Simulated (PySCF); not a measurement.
Members of one series of related molecules.

All values: PBE0/pcSseg-1 (PySCF) at GFN2-xTB geometries, gas phase, one conformer each.

Question: Rank by the highest Hirshfeld charge on any atom, highest value first.
A. `CN=P1(N(C)C)C=C1`
B. `CN(C)P1(=N[SiH3])C=C1`
C. `CN(C)P1C=C1`
D. `CN(C)P1(=O)C=C1`
E. `C=P1(N(C)C)C=C1`

Answer: D (+0.417 e), B (+0.399 e), A (+0.382 e), E (+0.346 e), C (+0.137 e).

Question: Rank by the lowest Hirshfeld charge on any atom, highest value first.
A. `C=P1(N(C)C)C=C1`
B. `CC=P1(N(C)C)C=C1`
C. `CN(C)P1(=N[SiH3])C=C1`
D. `CN=P1(N(C)C)C=C1`
E. `CN(C)P1C=C1`

Answer: E (-0.154 e), B (-0.210 e), D (-0.301 e), A (-0.319 e), C (-0.376 e).

Question: Rank by LUMO energy, highest first.
A. `CN=P1(N(C)C)C=C1`
B. `CN(C)P1(=O)C=C1`
C. `CN(C)P1C=C1`
D. `CN(C)P1(=N[SiH3])C=C1`

Answer: C (-0.18 eV), A (-0.53 eV), B (-0.69 eV), D (-0.82 eV).

All values together:

```json
{"SMILES": "CN(C)P1C=C1", "change": "parent", "formula": "C4H8NP", "μ (D)": "0.97", "HOMO (eV)": "-5.79", "LUMO (eV)": "-0.18", "lowest IAO charge (e)": "-0.468 (N)", "highest IAO charge (e)": "+0.529 (P)", "lowest Hirshfeld charge (e)": "-0.154 (N)", "highest Hirshfeld charge (e)": "+0.137 (P)"}
{"SMILES": "C=P1(N(C)C)C=C1", "change": "phosphine turned into its methylene ylide", "formula": "C5H10NP", "μ (D)": "3.31", "HOMO (eV)": "-5.19", "LUMO (eV)": "-0.58", "lowest IAO charge (e)": "-0.892 (C)", "highest IAO charge (e)": "+1.287 (P)", "lowest Hirshfeld charge (e)": "-0.319 (C)", "highest Hirshfeld charge (e)": "+0.346 (P)"}
{"SMILES": "CN(C)P1(=O)C=C1", "change": "phosphine turned into its oxide", "formula": "C4H8NOP", "μ (D)": "4.30", "HOMO (eV)": "-6.75", "LUMO (eV)": "-0.69", "lowest IAO charge (e)": "-0.884 (O)", "highest IAO charge (e)": "+1.607 (P)", "lowest Hirshfeld charge (e)": "-0.379 (O)", "highest Hirshfeld charge (e)": "+0.417 (P)"}
{"SMILES": "CC=P1(N(C)C)C=C1", "change": "phosphine turned into its ethylidene ylide", "formula": "C6H12NP", "μ (D)": "2.36", "HOMO (eV)": "-5.06", "LUMO (eV)": "-0.45", "lowest IAO charge (e)": "-0.678 (C)", "highest IAO charge (e)": "+1.229 (P)", "lowest Hirshfeld charge (e)": "-0.210 (C)", "highest Hirshfeld charge (e)": "+0.338 (P)"}
{"SMILES": "CN=P1(N(C)C)C=C1", "change": "phosphine turned into its imine (P=NMe)", "formula": "C5H11N2P", "μ (D)": "1.75", "HOMO (eV)": "-5.89", "LUMO (eV)": "-0.53", "lowest IAO charge (e)": "-0.786 (N)", "highest IAO charge (e)": "+1.385 (P)", "lowest Hirshfeld charge (e)": "-0.301 (N)", "highest Hirshfeld charge (e)": "+0.382 (P)"}
{"SMILES": "CN(C)P1(=N[SiH3])C=C1", "change": "phosphine turned into its imine (P=NSiH3)", "formula": "C4H11N2PSi", "μ (D)": "4.01", "HOMO (eV)": "-6.62", "LUMO (eV)": "-0.82", "lowest IAO charge (e)": "-1.038 (N)", "highest IAO charge (e)": "+1.448 (P)", "lowest Hirshfeld charge (e)": "-0.376 (N)", "highest Hirshfeld charge (e)": "+0.399 (P)"}
```

Conformers: `[CH3:1][N:2]([CH3:3])[P:4]1[CH:5]=[CH:6]1` with C1–N2–P4–C5 -91°; `[CH2:1]=[P:2]1([N:3]([CH3:4])[CH3:5])[CH:6]=[CH:7]1` with C1–P2–N3–C4 153°; `[CH3:1][N:2]([CH3:3])[P:4]1(=[O:5])[CH:6]=[CH:7]1` with C1–N2–P4–O5 -178°; `[CH3:1][CH:2]=[P:3]1([N:4]([CH3:5])[CH3:6])[CH:7]=[CH:8]1` with C2–P3–N4–C5 150°; `[CH3:1][N:2]=[P:3]1([N:4]([CH3:5])[CH3:6])[CH:7]=[CH:8]1` with N2–P3–N4–C5 -61°; `[CH3:1][N:2]([CH3:3])[P:4]1(=[N:5][SiH3:6])[CH:7]=[CH:8]1` with C1–N2–P4–N5 -20°.

Q: Give the shifts from the parent, `CN(C)P1C=C1`.

A: 
```json
{"SMILES": "C=P1(N(C)C)C=C1", "change in μ (D)": "+2.34", "change in HOMO (eV)": "+0.60", "change in LUMO (eV)": "-0.40"}
{"SMILES": "CN(C)P1(=O)C=C1", "change in μ (D)": "+3.33", "change in HOMO (eV)": "-0.96", "change in LUMO (eV)": "-0.51"}
{"SMILES": "CC=P1(N(C)C)C=C1", "change in μ (D)": "+1.39", "change in HOMO (eV)": "+0.73", "change in LUMO (eV)": "-0.27"}
{"SMILES": "CN=P1(N(C)C)C=C1", "change in μ (D)": "+0.78", "change in HOMO (eV)": "-0.10", "change in LUMO (eV)": "-0.35"}
{"SMILES": "CN(C)P1(=N[SiH3])C=C1", "change in μ (D)": "+3.04", "change in HOMO (eV)": "-0.83", "change in LUMO (eV)": "-0.64"}
```

Timing: 6 timed runs behind this (PBE0/pcSseg-1 NMR shielding; inputs of 14 to 20 atoms) took 31 to 98 s of wall time each (median 50 s), on one thread of Arm Neoverse V1 (where recorded). Some hosts were shared, so the times are rough.
